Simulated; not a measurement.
Starting geometry of a relaxation: NbN, multiplicity 1.

```xyz
2

Nb    -0.0071    -0.0148    -1.1571
N      0.0071     0.0148     1.1571
```
Charge 0, spin multiplicity 1.

Task: Where does a relaxation with B3LYP (VWN5)/def2-TZVP with def2 ECPs, unrestricted as run take it?

Result: After 7 energy evaluations the energy has fallen by 85.9 kcal/mol and the intended bonds are there. The end point (C∞v): minimum.

Final geometry:
```xyz
2

Nb    -0.0051    -0.0106    -0.8288
N      0.0051     0.0106     0.8288
```

At this level the state lies 6.53 kcal/mol above the end found at multiplicity 3. With <S²> = 0.99, this M_S = 0 solution mixes singlet and triplet and is not a pure singlet. Spin–orbit coupling is left out, which matters for heavy atoms. Bonds are judged by distance (1.2 times the sum of covalent radii, 1.32 for bridging hydrogen, 1.5 where pieces are held stiffly; atoms across a flat four-ring of two O, N, S or halogen bridges, and doubly bridged s-block atoms, are not joined).
